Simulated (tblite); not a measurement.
Parent: `[CH3:1][C@H:2]([SiH3:3])[SiH2:4][F:5]` with C1–C2–Si4–F5 -56°, C2H9FSi2.

Computed geometry: GFN2-xTB, gas phase. One conformer each, not checked by frequencies here.

```csv
coordinate of the parent,value
C1–C2,1.532 Å
C2–Si3,1.905 Å
C2–Si4,1.897 Å
Si4–F5,1.616 Å
C1–C2–Si3,110.8°
C1–C2–Si4,111.2°
Si3–C2–Si4,113.0°
C2–Si4–F5,107.9°
```

Task: How does the shared frame change in `[F:1][SiH2:2][C@H:3]([SiH3:4])[CH2:5][SH:6]` with F1–Si2–C3–Si4 61°, Si2–C3–C5–S6 -65°, C3–C5–S6–H 171°, C2H9FSSi2? Atoms pair as C1 = C5, C2 = C3, Si3 = Si4, Si4 = Si2, F5 = F1 (parent first).

Result: 
| parent | relative | value in the relative | change |
| --- | --- | --- | --- |
| C1–C2 | C5–C3 | 1.518 Å | -0.014 |
| C2–Si3 | C3–Si4 | 1.914 Å | +0.009 |
| C2–Si4 | C3–Si2 | 1.903 Å | +0.006 |
| Si4–F5 | Si2–F1 | 1.614 Å | -0.002 |
| C1–C2–Si3 | C5–C3–Si4 | 109.5° | -1.3 |
| C1–C2–Si4 | C5–C3–Si2 | 112.0° | +0.8 |
| Si3–C2–Si4 | Si4–C3–Si2 | 112.6° | -0.4 |
| C2–Si4–F5 | C3–Si2–F1 | 105.5° | -2.4 |

Of the parent's bonds, C1–C2 changes most (-0.014 Å). Bonds of the relative outside the shared frame: C5–S6 1.844 Å. Point group C1 → C1.

Task: How does the shared frame change in `[CH3:1][NH:2][Si@@H:3]([F:4])[C@H:5]([CH3:6])[SiH3:7]` with C1–N2–Si3–F4 50°, N2–Si3–C5–C6 70°, C3H12FNSi2? Atoms pair as C1 = C6, C2 = C5, Si3 = Si7, Si4 = Si3, F5 = F4 (parent first).

Result: 
```csv
parent,relative,value in the relative,change
C1–C2,C6–C5,1.530 Å,-0.002
C2–Si3,C5–Si7,1.908 Å,+0.003
C2–Si4,C5–Si3,1.893 Å,-0.004
Si4–F5,Si3–F4,1.617 Å,+0.001
C1–C2–Si3,C6–C5–Si7,111.3°,+0.5
C1–C2–Si4,C6–C5–Si3,111.8°,+0.6
Si3–C2–Si4,Si7–C5–Si3,113.5°,+0.5
C2–Si4–F5,C5–Si3–F4,109.8°,+1.9
```

Of the parent's bonds, C2–Si3 and C2–Si4 change most and about equally (-0.004 to +0.003 Å). Bonds of the relative outside the shared frame: C1–N2 1.446, N2–Si3 1.710 Å. Point group C1 → C1.

Time and hardware: 3 timed runs behind this (GFN2-xTB geometry optimisation; inputs of 14 to 19 atoms) took 0.95 to 1.7 s of wall time each, on one thread of Arm Neoverse N1 or Arm Neoverse V1. The hosts were shared with other jobs.
